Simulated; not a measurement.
A set of 12 reactions (redistribution), with CCSD(T)/CBS values in kJ/mol:

| reaction | ΔE |
| --- | --- |
| `[CH3][In]([OH])[Br]` + `CO[SiH2]N[SiH2]F` → `C[O][In]([OH])[Br]` + `C[SiH2]N[SiH2]F` | 83.5 |
| `C[O][Ga]([Cl])[Cl]` + `C[O][Y]([NH2])[O]C` → `C[O][Ga]([NH2])[Cl]` + `C[O][Y]([Cl])[O]C` | -79.5 |
| `[CH3][GeH]([F])[SiH2]F` + `BC1CO1` → `F[SiH2]C1CO1` + `[BH2][GeH]([CH3])[F]` | 28.5 |
| `[OH][Ti-]1([F])([F])[O]C=CC=[O+]1` + `BC[SiH2]CC` → `[CH3][Ti-]1([OH])([F])[O]C=CC=[O+]1` + `BC[SiH2]CF` | 245.6 |
| `[OH][Ti-]1([F])([F])[O]C=CC=[O+]1` + `[F][Ga]([SH])[Cl]` → `[OH][Ti]([F])([F])[SH]` + `[F][Ga-]1([Cl])[O]C=CC=[O+]1` | 1.1 |
| `C#C[Se][SiH3]` + `FBB[SiH3]` → `C#C[Se]BF` + `[SiH3]B[SiH3]` | -8.6 |
| `[CH3][GaH][BH]CO` + `[SiH3]O[SiH3]` → `OCBO[SiH3]` + `[CH3][GaH][SiH3]` | -47.3 |
| `O[Si](F)(Cl)CS` + `[NH2][AlH][CH2][SiH3]` → `O[SiH](F)CS` + `[NH2][AlH][CH2][SiH2]Cl` | 4.3 |
| `[GaH2][CH2][GeH3]` + `FC([SiH3])[SiH2]Cl` → `F[CH]([SiH3])[GeH3]` + `Cl[SiH2][CH2][GaH2]` | -23.0 |
| `[F][In]([SH])[Br]` + `[NH2][Al]([F])[Br]` → `[SH][In]([Br])[Br]` + `[NH2][Al]([F])[F]` | -101.3 |
| `Cl[SiH2]Cl` + `F[Si](F)(F)[SnH3]` → `F[Si](F)(F)[SiH](Cl)Cl` + `[SnH4]` | 37.2 |
| `[CH3][Al]([SiH3])[Br]` + `OB(Br)Br` → `[CH3][Al]([OH])[SiH3]` + `BrB(Br)Br` | 94.1 |

Gas-phase electronic energies from the program, PBE0-D4/def2-TZVP geometries. CCSD(T)/CBS is the MP2 limit (def2-TZVPP, def2-QZVPP) plus CCSD(T) − MP2 in def2-TZVPP, frozen cores. DFT in def2-TZVPP. def2 core potentials past Kr. For Br, Ga, Ge, In, Se, Sn, Ti, Y outer-core shells are correlated without core-valence functions, which leaves a few kJ/mol of doubt a bond. Scalar relativity is left out up to krypton. One conformer a species, not always the lowest. Close contacts that the SMILES don't draw, and that count in the energies: O···Ga 2.46 Å in `[CH3][GaH][BH]CO`; Ga···Cl 2.78 Å in `Cl[SiH2][CH2][GaH2]`.

Problem. Give the mean, mean absolute and largest difference (level minus CCSD(T)/CBS, kJ/mol) for: PBE-D4, r2SCAN-D4, PBE0-D4, ωB97X-V, ωB97M-V, B2PLYP, PBE, SCS-MP2/def2-TZVPP, CCSD(T)/def2-TZVPP, HF/def2-QZVPP, MP2/def2-QZVPP, SCS-MP2/def2-QZVPP, MP2/CBS(def2), CCSD/CBS(def2). (Estimate.)

Solution. The program gave:
| level | mean | mean absolute | largest |
| --- | --- | --- | --- |
| PBE-D4 | 0.1 | 7.6 | -17.5 |
| r2SCAN-D4 | 1.3 | 5.3 | 10.8 |
| PBE0-D4 | 0.3 | 5.5 | -14.2 |
| ωB97X-V | 1.1 | 4.0 | 7.7 |
| ωB97M-V | 1.8 | 3.6 | 7.1 |
| B2PLYP | 0.7 | 3.8 | -10.4 |
| PBE | 0.5 | 7.0 | -20.9 |
| SCS-MP2/def2-TZVPP | -0.5 | 3.8 | -16.3 |
| CCSD(T)/def2-TZVPP | -0.6 | 3.1 | -9.2 |
| HF/def2-QZVPP | 3.6 | 7.6 | 28.0 |
| MP2/def2-QZVPP | 0.0 | 4.0 | -12.4 |
| SCS-MP2/def2-QZVPP | -0.2 | 3.0 | -11.9 |
| MP2/CBS(def2) | 0.3 | 3.9 | -8.3 |
| CCSD/CBS(def2) | 0.6 | 2.0 | 3.8 |

The largest T1 diagnostic in the set is 0.024, for `[OH][Ti]([F])([F])[SH]` (customary mark 0.02).

CCSD(T)/CBS is a level of theory with its own doubt, and the functionals carry their triple-zeta basis error, so these figures describe this set and don't rank the functionals.

Wall-clock times of runs on species here (4 to 16 atoms): PBE-D4/def2-TZVPP single point (47 runs), 0.71 to 15 s each on 2 to 4 threads, plus one NVIDIA H100 GPU for 8 of the runs; r2SCAN-D4/def2-TZVPP single point (47 runs), 1.1 to 14 s each on 2 to 4 threads, plus one NVIDIA H100 GPU for 8 of the runs; B97M-V/def2-TZVPP single point (28 runs), 2.1 to 16 s each on 2 to 4 threads, plus one NVIDIA H100 GPU for 5 of the runs; wB97M-V/def2-TZVPP single point (47 runs), 3.3 to 24 s each on 2 to 4 threads, plus one NVIDIA H100 GPU for 8 of the runs; PBE0-D4/def2-TZVP relaxation (47 runs), 2.6 s to 1.9 min each on 2 to 4 threads, plus one NVIDIA H100 GPU for 13 of the runs; PBE0-D4/def2-TZVP vibrational analysis (28 runs), 22 s to 4.3 min each on 2 to 4 threads, plus one NVIDIA H100 GPU for 6 of the runs. They ran on various AMD EPYC, Arm Neoverse and Intel Xeon processors (where recorded). Some hosts and some GPUs were shared with other jobs. The program was a development build.
